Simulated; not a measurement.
# Molecular dynamics of CH10O3Si

The input (input.yaml):

```yaml
crystal:
  periodic: [false, false, false]
  atoms:
    - { symbol: Si, position_ang: [-1.197, 0.8856, 0.4647] }
    - { symbol: O, position_ang: [-0.056, -0.3434, -0.7389] }
    - { symbol: C, position_ang: [0.3819, 0.2112, -1.938] }
    - { symbol: H, position_ang: [-2.3618, 0.0122, 0.6357] }
    - { symbol: H, position_ang: [-1.7128, 1.7107, -0.6706] }
    - { symbol: H, position_ang: [-0.2302, 1.8252, 1.0231] }
    - { symbol: H, position_ang: [0.7234, -0.5694, 1.68] }
    - { symbol: O, position_ang: [-0.4359, -0.1942, 2.0569] }
    - { symbol: H, position_ang: [0.9293, -0.6727, 0.0019] }
    - { symbol: O, position_ang: [1.6978, -0.9874, 0.9697] }
    - { symbol: H, position_ang: [1.0159, 1.0858, -1.773] }
    - { symbol: H, position_ang: [0.951, -0.5408, -2.4919] }
    - { symbol: H, position_ang: [-0.48, 0.5121, -2.5343] }
    - { symbol: H, position_ang: [-0.9064, -0.9906, 2.3002] }
    - { symbol: H, position_ang: [1.6808, -1.9443, 1.0144] }
magnetization:
  spin_polarized: true
basis:
  gaussian: { orbitals: STO-3G }
hamiltonian:
  xc: hf
md:
  timestep: 0.5
  n_steps: 150
  ensemble: nve
  temperature: 100.0
  initial_velocities: maxwell_boltzmann
  seed: 96625
```

Run as:

```bash
$ dft run input.yaml --threads 1 --pin off --max-ram 2048MiB --backend cpu --events-out ev --progress --plain --runs-dir out
```

It starts from a rough guess of a transition structure, not a stationary point.

Output, in part (one step line in 2, the closing report, with atoms numbered from 0):

```
md step     0: t =     0.00 fs  T =   100.0 K  F+E_penalty+E_count = -14971.47651773 eV  E_kin = 0.168038 eV  conserved = -14971.30847973 eV  (36 SCF iters)
md step     2: t =     1.00 fs  T =   136.9 K  F+E_penalty+E_count = -14971.53920579 eV  E_kin = 0.230051 eV  conserved = -14971.30915450 eV  (27 SCF iters)
md step     4: t =     2.00 fs  T =   263.1 K  F+E_penalty+E_count = -14971.75257183 eV  E_kin = 0.442191 eV  conserved = -14971.31038128 eV  (28 SCF iters)
md step     6: t =     3.00 fs  T =   441.9 K  F+E_penalty+E_count = -14972.05215765 eV  E_kin = 0.742637 eV  conserved = -14971.30952071 eV  (28 SCF iters)
md step     8: t =     4.00 fs  T =   695.7 K  F+E_penalty+E_count = -14972.47884704 eV  E_kin = 1.169091 eV  conserved = -14971.30975617 eV  (28 SCF iters)
md step    10: t =     5.00 fs  T =  1006.7 K  F+E_penalty+E_count = -14973.00915038 eV  E_kin = 1.691665 eV  conserved = -14971.31748489 eV  (28 SCF iters)
md step    12: t =     6.00 fs  T =  1137.9 K  F+E_penalty+E_count = -14973.24141691 eV  E_kin = 1.912121 eV  conserved = -14971.32929576 eV  (27 SCF iters)
md step    14: t =     7.00 fs  T =   896.5 K  F+E_penalty+E_count = -14972.81630272 eV  E_kin = 1.506406 eV  conserved = -14971.30989680 eV  (27 SCF iters)
md step    16: t =     8.00 fs  T =   923.5 K  F+E_penalty+E_count = -14972.85595159 eV  E_kin = 1.551750 eV  conserved = -14971.30420200 eV  (27 SCF iters)
md step    18: t =     9.00 fs  T =  1349.8 K  F+E_penalty+E_count = -14973.59883500 eV  E_kin = 2.268157 eV  conserved = -14971.33067800 eV  (26 SCF iters)
md step    20: t =    10.00 fs  T =  1396.6 K  F+E_penalty+E_count = -14973.67063944 eV  E_kin = 2.346751 eV  conserved = -14971.32388795 eV  (27 SCF iters)
md step    22: t =    11.00 fs  T =  1107.3 K  F+E_penalty+E_count = -14973.17119542 eV  E_kin = 1.860702 eV  conserved = -14971.31049382 eV  (27 SCF iters)
md step    24: t =    12.00 fs  T =   897.9 K  F+E_penalty+E_count = -14972.81457547 eV  E_kin = 1.508819 eV  conserved = -14971.30575664 eV  (27 SCF iters)
md step    26: t =    13.00 fs  T =   946.5 K  F+E_penalty+E_count = -14972.89988098 eV  E_kin = 1.590553 eV  conserved = -14971.30932844 eV  (52 SCF iters)
md step    28: t =    14.00 fs  T =  1136.2 K  F+E_penalty+E_count = -14973.22530470 eV  E_kin = 1.909309 eV  conserved = -14971.31599554 eV  (26 SCF iters)
md step    30: t =    15.00 fs  T =  1244.5 K  F+E_penalty+E_count = -14973.40993610 eV  E_kin = 2.091313 eV  conserved = -14971.31862357 eV  (26 SCF iters)
md step    32: t =    16.00 fs  T =  1186.4 K  F+E_penalty+E_count = -14973.31093193 eV  E_kin = 1.993623 eV  conserved = -14971.31730914 eV  (26 SCF iters)
md step    34: t =    17.00 fs  T =  1004.2 K  F+E_penalty+E_count = -14973.00560252 eV  E_kin = 1.687460 eV  conserved = -14971.31814296 eV  (25 SCF iters)
md step    36: t =    18.00 fs  T =   757.6 K  F+E_penalty+E_count = -14972.58161001 eV  E_kin = 1.273014 eV  conserved = -14971.30859625 eV  (25 SCF iters)
md step    38: t =    19.00 fs  T =   742.9 K  F+E_penalty+E_count = -14972.55606685 eV  E_kin = 1.248436 eV  conserved = -14971.30763067 eV  (25 SCF iters)
md step    40: t =    20.00 fs  T =   981.6 K  F+E_penalty+E_count = -14972.96852373 eV  E_kin = 1.649407 eV  conserved = -14971.31911687 eV  (25 SCF iters)
md step    42: t =    21.00 fs  T =  1112.4 K  F+E_penalty+E_count = -14973.18983942 eV  E_kin = 1.869263 eV  conserved = -14971.32057681 eV  (25 SCF iters)
md step    44: t =    22.00 fs  T =  1012.3 K  F+E_penalty+E_count = -14973.01825577 eV  E_kin = 1.701017 eV  conserved = -14971.31723857 eV  (25 SCF iters)
md step    46: t =    23.00 fs  T =   772.4 K  F+E_penalty+E_count = -14972.60977764 eV  E_kin = 1.297992 eV  conserved = -14971.31178540 eV  (25 SCF iters)
md step    48: t =    24.00 fs  T =   573.0 K  F+E_penalty+E_count = -14972.27087765 eV  E_kin = 0.962837 eV  conserved = -14971.30804089 eV  (25 SCF iters)
md step    50: t =    25.00 fs  T =   543.7 K  F+E_penalty+E_count = -14972.22198720 eV  E_kin = 0.913588 eV  conserved = -14971.30839965 eV  (25 SCF iters)
md step    52: t =    26.00 fs  T =   682.9 K  F+E_penalty+E_count = -14972.45745919 eV  E_kin = 1.147549 eV  conserved = -14971.30991039 eV  (25 SCF iters)
md step    54: t =    27.00 fs  T =   930.8 K  F+E_penalty+E_count = -14972.87676921 eV  E_kin = 1.564168 eV  conserved = -14971.31260139 eV  (25 SCF iters)
md step    56: t =    28.00 fs  T =  1183.5 K  F+E_penalty+E_count = -14973.30605606 eV  E_kin = 1.988745 eV  conserved = -14971.31731120 eV  (26 SCF iters)
md step    58: t =    29.00 fs  T =  1287.2 K  F+E_penalty+E_count = -14973.48362214 eV  E_kin = 2.162994 eV  conserved = -14971.32062792 eV  (24 SCF iters)
md step    60: t =    30.00 fs  T =  1152.7 K  F+E_penalty+E_count = -14973.25466184 eV  E_kin = 1.936992 eV  conserved = -14971.31766964 eV  (24 SCF iters)
md step    62: t =    31.00 fs  T =   916.3 K  F+E_penalty+E_count = -14972.84807248 eV  E_kin = 1.539737 eV  conserved = -14971.30833563 eV  (24 SCF iters)
md step    64: t =    32.00 fs  T =   876.5 K  F+E_penalty+E_count = -14972.78190008 eV  E_kin = 1.472877 eV  conserved = -14971.30902298 eV  (25 SCF iters)
md step    66: t =    33.00 fs  T =  1011.2 K  F+E_penalty+E_count = -14973.01722444 eV  E_kin = 1.699238 eV  conserved = -14971.31798686 eV  (25 SCF iters)
md step    68: t =    34.00 fs  T =  1039.1 K  F+E_penalty+E_count = -14973.06321648 eV  E_kin = 1.746078 eV  conserved = -14971.31713868 eV  (50 SCF iters)
md step    70: t =    35.00 fs  T =   935.9 K  F+E_penalty+E_count = -14972.88543635 eV  E_kin = 1.572639 eV  conserved = -14971.31279744 eV  (27 SCF iters)
md step    72: t =    36.00 fs  T =   829.0 K  F+E_penalty+E_count = -14972.70389789 eV  E_kin = 1.393069 eV  conserved = -14971.31082930 eV  (26 SCF iters)
md step    74: t =    37.00 fs  T =   786.8 K  F+E_penalty+E_count = -14972.63354157 eV  E_kin = 1.322098 eV  conserved = -14971.31144400 eV  (27 SCF iters)
md step    76: t =    38.00 fs  T =   795.3 K  F+E_penalty+E_count = -14972.64822617 eV  E_kin = 1.336352 eV  conserved = -14971.31187381 eV  (27 SCF iters)
md step    78: t =    39.00 fs  T =   848.1 K  F+E_penalty+E_count = -14972.73545496 eV  E_kin = 1.425098 eV  conserved = -14971.31035691 eV  (27 SCF iters)
md step    80: t =    40.00 fs  T =   991.7 K  F+E_penalty+E_count = -14972.97717673 eV  E_kin = 1.666474 eV  conserved = -14971.31070248 eV  (27 SCF iters)
md step    82: t =    41.00 fs  T =  1202.0 K  F+E_penalty+E_count = -14973.33796920 eV  E_kin = 2.019873 eV  conserved = -14971.31809655 eV  (27 SCF iters)
md step    84: t =    42.00 fs  T =  1246.9 K  F+E_penalty+E_count = -14973.42186756 eV  E_kin = 2.095328 eV  conserved = -14971.32653983 eV  (27 SCF iters)
md step    86: t =    43.00 fs  T =  1041.4 K  F+E_penalty+E_count = -14973.05389315 eV  E_kin = 1.750010 eV  conserved = -14971.30388333 eV  (26 SCF iters)
md step    88: t =    44.00 fs  T =  1178.7 K  F+E_penalty+E_count = -14973.29862909 eV  E_kin = 1.980723 eV  conserved = -14971.31790580 eV  (25 SCF iters)
md step    90: t =    45.00 fs  T =  1337.1 K  F+E_penalty+E_count = -14973.57447384 eV  E_kin = 2.246794 eV  conserved = -14971.32768034 eV  (26 SCF iters)
md step    92: t =    46.00 fs  T =  1103.1 K  F+E_penalty+E_count = -14973.16828315 eV  E_kin = 1.853587 eV  conserved = -14971.31469569 eV  (27 SCF iters)
md step    94: t =    47.00 fs  T =   791.8 K  F+E_penalty+E_count = -14972.63952622 eV  E_kin = 1.330592 eV  conserved = -14971.30893448 eV  (27 SCF iters)
md step    96: t =    48.00 fs  T =   617.9 K  F+E_penalty+E_count = -14972.34670845 eV  E_kin = 1.038345 eV  conserved = -14971.30836379 eV  (27 SCF iters)
md step    98: t =    49.00 fs  T =   621.1 K  F+E_penalty+E_count = -14972.35163562 eV  E_kin = 1.043659 eV  conserved = -14971.30797618 eV  (27 SCF iters)
md step   100: t =    50.00 fs  T =   807.0 K  F+E_penalty+E_count = -14972.66667816 eV  E_kin = 1.356034 eV  conserved = -14971.31064429 eV  (26 SCF iters)
md step   102: t =    51.00 fs  T =  1055.0 K  F+E_penalty+E_count = -14973.09716351 eV  E_kin = 1.772742 eV  conserved = -14971.32442190 eV  (26 SCF iters)
md step   104: t =    52.00 fs  T =   973.5 K  F+E_penalty+E_count = -14972.96347806 eV  E_kin = 1.635878 eV  conserved = -14971.32759996 eV  (25 SCF iters)
md step   106: t =    53.00 fs  T =   726.4 K  F+E_penalty+E_count = -14972.51736974 eV  E_kin = 1.220662 eV  conserved = -14971.29670746 eV  (50 SCF iters)
md step   108: t =    54.00 fs  T =  1016.8 K  F+E_penalty+E_count = -14973.03496044 eV  E_kin = 1.708674 eV  conserved = -14971.32628649 eV  (25 SCF iters)
md step   110: t =    55.00 fs  T =  1174.2 K  F+E_penalty+E_count = -14973.29527881 eV  E_kin = 1.973169 eV  conserved = -14971.32210937 eV  (25 SCF iters)
md step   112: t =    56.00 fs  T =  1068.7 K  F+E_penalty+E_count = -14973.10994709 eV  E_kin = 1.795779 eV  conserved = -14971.31416802 eV  (25 SCF iters)
md step   114: t =    57.00 fs  T =   937.8 K  F+E_penalty+E_count = -14972.88633708 eV  E_kin = 1.575940 eV  conserved = -14971.31039737 eV  (27 SCF iters)
md step   116: t =    58.00 fs  T =   926.3 K  F+E_penalty+E_count = -14972.86458923 eV  E_kin = 1.556486 eV  conserved = -14971.30810278 eV  (27 SCF iters)
md step   118: t =    59.00 fs  T =  1108.5 K  F+E_penalty+E_count = -14973.17399924 eV  E_kin = 1.862655 eV  conserved = -14971.31134405 eV  (27 SCF iters)
md step   120: t =    60.00 fs  T =  1341.2 K  F+E_penalty+E_count = -14973.58091876 eV  E_kin = 2.253736 eV  conserved = -14971.32718296 eV  (26 SCF iters)
md step   122: t =    61.00 fs  T =  1175.5 K  F+E_penalty+E_count = -14973.30303744 eV  E_kin = 1.975296 eV  conserved = -14971.32774169 eV  (26 SCF iters)
md step   124: t =    62.00 fs  T =   861.6 K  F+E_penalty+E_count = -14972.74157735 eV  E_kin = 1.447816 eV  conserved = -14971.29376169 eV  (26 SCF iters)
md step   126: t =    63.00 fs  T =  1174.7 K  F+E_penalty+E_count = -14973.30226765 eV  E_kin = 1.973978 eV  conserved = -14971.32828991 eV  (26 SCF iters)
md step   128: t =    64.00 fs  T =  1295.1 K  F+E_penalty+E_count = -14973.50174573 eV  E_kin = 2.176245 eV  conserved = -14971.32550072 eV  (26 SCF iters)
md step   130: t =    65.00 fs  T =  1050.1 K  F+E_penalty+E_count = -14973.07705116 eV  E_kin = 1.764558 eV  conserved = -14971.31249359 eV  (25 SCF iters)
md step   132: t =    66.00 fs  T =   835.7 K  F+E_penalty+E_count = -14972.71037033 eV  E_kin = 1.404294 eV  conserved = -14971.30607608 eV  (27 SCF iters)
md step   134: t =    67.00 fs  T =   887.9 K  F+E_penalty+E_count = -14972.79918500 eV  E_kin = 1.491996 eV  conserved = -14971.30718873 eV  (27 SCF iters)
md step   136: t =    68.00 fs  T =  1156.6 K  F+E_penalty+E_count = -14973.26225916 eV  E_kin = 1.943509 eV  conserved = -14971.31875028 eV  (25 SCF iters)
md step   138: t =    69.00 fs  T =  1233.9 K  F+E_penalty+E_count = -14973.41038498 eV  E_kin = 2.073496 eV  conserved = -14971.33688916 eV  (25 SCF iters)
md step   140: t =    70.00 fs  T =   761.7 K  F+E_penalty+E_count = -14972.58659265 eV  E_kin = 1.279905 eV  conserved = -14971.30668721 eV  (25 SCF iters)
md step   142: t =    71.00 fs  T =   702.4 K  F+E_penalty+E_count = -14972.48788734 eV  E_kin = 1.180345 eV  conserved = -14971.30754205 eV  (25 SCF iters)
md step   144: t =    72.00 fs  T =  1053.2 K  F+E_penalty+E_count = -14973.10421955 eV  E_kin = 1.769763 eV  conserved = -14971.33445678 eV  (25 SCF iters)
md step   146: t =    73.00 fs  T =   932.8 K  F+E_penalty+E_count = -14972.88350422 eV  E_kin = 1.567376 eV  conserved = -14971.31612792 eV  (25 SCF iters)
md step   148: t =    74.00 fs  T =   731.6 K  F+E_penalty+E_count = -14972.53470647 eV  E_kin = 1.229318 eV  conserved = -14971.30538823 eV  (26 SCF iters)
md step   150: t =    75.00 fs  T =   830.6 K  F+E_penalty+E_count = -14972.70204786 eV  E_kin = 1.395766 eV  conserved = -14971.30628235 eV  (45 SCF iters)
Total energy: -14972.70204786 eV, -550.2366513970 hartree
Atom 0 at    -1.238460     1.024787     0.220954 Å, force    -0.097711    -0.528303     1.622856 eV/Å
Atom 1 at    -0.031924     0.069245    -0.498960 Å, force    -1.008079     0.482920     5.299562 eV/Å
Atom 2 at     0.097581     0.078076    -1.814132 Å, force    -1.034729     0.753218    -5.803471 eV/Å
Atom 3 at    -2.308774     0.148848     0.569594 Å, force    -0.051001     0.247132     0.033530 eV/Å
Atom 4 at    -1.940087     2.063089    -0.482439 Å, force     0.763149    -0.410043    -0.959904 eV/Å
Atom 5 at    -0.573241     1.749212     1.242320 Å, force    -0.250267     0.335247     0.073362 eV/Å
Atom 6 at     0.665332    -0.797241     1.608995 Å, force    -6.297384     1.490757     2.050323 eV/Å
Atom 7 at    -0.399187    -0.470036     1.962055 Å, force     3.450331    -4.499096    -1.599763 eV/Å
Atom 8 at     2.076773    -1.073343     0.180292 Å, force    -0.034168     0.301816    -1.325945 eV/Å
Atom 9 at     1.911879    -1.176025     1.124141 Å, force     1.218562    -0.913787     1.142587 eV/Å
Atom 10 at     0.439366     1.066269    -2.181713 Å, force     0.008358    -0.429596    -0.450136 eV/Å
Atom 11 at     0.826095    -0.668227    -2.117767 Å, force     0.364318    -0.269299    -0.384891 eV/Å
Atom 12 at    -0.866790    -0.156480    -2.358554 Å, force     1.215573     0.211020     0.263770 eV/Å
Atom 13 at    -0.951966    -1.376072     1.934296 Å, force     2.203883     2.760414     0.038759 eV/Å
Atom 14 at     2.422805    -1.997211     1.351553 Å, force    -0.450835     0.467602    -0.000642 eV/Å
Dipole moment:     0.593212    -0.513671    -0.417392 e Å
```

All steps were run. The conserved energy stayed within 1.9 meV per atom of its start (net change 0.15 meV per atom), so there is no drift, though single steps change it by up to 25 meV in the whole system, a sign of fast motions only just resolved. The system heated up, since it started high on the potential surface and ran downhill. A run of 0.075 ps of so small a system gives no equilibrium averages. The orbitals stay closed-shell, which can raise the energy where a bond breaks towards radicals; this wasn't checked here. Limits of this set-up: minimal basis.

The step under study would form Si1–O8, H7–O10, O2–H9 and break Si1–O2, H7–O8, H9–O10. These pairs go: Si1–O8 2.07 → 2.44 Å, H7–O10 1.28 → 1.39 Å, O2–H9 1.28 → 2.49 Å, Si1–O2 2.06 → 1.70 Å, H7–O8 1.28 → 1.17 Å, H9–O10 1.28 → 0.96 Å. In the last frame they stand as before the step (other bonds may differ from the relaxed reactants and products). These pairs come and go: their bonding changes 16 times, last at 67 of 75 fs, so the outcome isn't settled. It ends as CH6OSi + H2O + H2O. Pairs count as bonded within 1.25 times the sum of covalent radii (0.12 Å more for H–H).

Last frame:

```xyz
15
Properties=species:S:1:pos:R:3
Si -1.238 1.025 0.221
O -0.032 0.069 -0.499
C 0.098 0.078 -1.814
H -2.309 0.149 0.570
H -1.940 2.063 -0.482
H -0.573 1.749 1.242
H 0.665 -0.797 1.609
O -0.399 -0.470 1.962
H 2.077 -1.073 0.180
O 1.912 -1.176 1.124
H 0.439 1.066 -2.182
H 0.826 -0.668 -2.118
H -0.867 -0.157 -2.359
H -0.952 -1.376 1.934
H 2.423 -1.997 1.352
```

Run time: 2.8 min on 1 CPU thread of a shared host.
